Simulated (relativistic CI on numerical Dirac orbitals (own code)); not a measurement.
# Inner-shell lines of Sn²⁵⁺

Method of calculation: Dirac-Coulomb-Breit CI, separate exchange-only KLI orbitals for each configuration, QED by a radiative potential, unscaled Slater integrals (own radial code, finite nucleus).

Configuration list (outside the closed core 1s2 2s2 3s2 3p6): 2p6.3d7, 2p5.3d8, 2p5.3d7.4s. Levels of other configurations are missing.

The table holds the strongest lines. The upper levels have an inner-shell vacancy. Auger decay, open to those above the ionisation limit, is not computed, and radiative decays to configurations outside the model are missing too. Absolute energies can be off by a few tenths of a per cent, so close lines can change order. LS names give the leading component, which can be well under half, for lower levels too. Brackets number the levels in order of energy.

```
E (eV)                  Upper                Lower   A (s⁻¹)  gA (s⁻¹)
3512.2   2p5.3d8 2G°_7/2 [35]  2p6.3d7 2G_7/2 [10]  1.47e+14  1.18e+15
3514.4   2p5.3d8 4F°_9/2 [23]   2p6.3d7 4F_9/2 [1]  1.81e+14  1.81e+15
3514.8  2p5.3d8 2H°_11/2 [36]  2p6.3d7 2H_11/2 [9]  9.20e+13  1.10e+15
3516.2   2p5.3d8 2D°_5/2 [46]  2p6.3d7 2F_7/2 [16]  1.90e+14  1.14e+15
3516.5   2p5.3d8 2P°_3/2 [48]  2p6.3d7 2D_5/2 [19]  2.30e+14  9.19e+14
3516.7   2p5.3d8 2D°_5/2 [29]   2p6.3d7 4F_5/2 [4]  1.24e+14  7.41e+14
3519.7   2p5.3d8 2D°_3/2 [30]   2p6.3d7 4F_5/2 [4]  1.76e+14  7.04e+14
3520.1   2p5.3d8 2G°_7/2 [43]  2p6.3d7 2H_9/2 [13]  2.20e+14  1.76e+15
3520.5   2p5.3d8 2G°_9/2 [40]  2p6.3d7 2H_11/2 [9]  2.68e+14  2.68e+15
3520.5   2p5.3d8 2D°_3/2 [44]  2p6.3d7 2F_5/2 [14]  2.07e+14  8.28e+14
3520.9   2p5.3d8 4D°_5/2 [31]   2p6.3d7 4F_7/2 [2]  1.53e+14  9.17e+14
3522.4   2p5.3d8 4F°_7/2 [26]   2p6.3d7 4F_9/2 [1]  1.38e+14  1.11e+15
3523.5   2p5.3d8 2F°_7/2 [39]   2p6.3d7 2G_9/2 [6]  2.48e+14  1.99e+15
3523.7   2p5.3d8 4D°_7/2 [27]   2p6.3d7 4F_9/2 [1]  1.30e+14  1.04e+15
3726.2   2p5.3d8 2F°_7/2 [62]  2p6.3d7 2D_5/2 [19]  9.86e+13  7.89e+14
3731.9   2p5.3d8 2G°_9/2 [50]  2p6.3d7 2H_11/2 [9]  1.67e+14  1.67e+15
3735.5   2p5.3d8 2D°_5/2 [60]  2p6.3d7 2F_7/2 [16]  1.27e+14  7.61e+14
3735.6   2p5.3d8 2H°_9/2 [58]  2p6.3d7 2H_9/2 [13]  1.07e+14  1.07e+15
3736.1   2p5.3d8 2G°_9/2 [50]   2p6.3d7 2G_9/2 [6]  7.14e+13  7.14e+14
3744.4   2p5.3d8 2F°_7/2 [62]  2p6.3d7 2H_9/2 [13]  1.57e+14  1.26e+15
```

Cost: the calculation behind this took 0.35 s of wall time on one thread (processor not recorded).
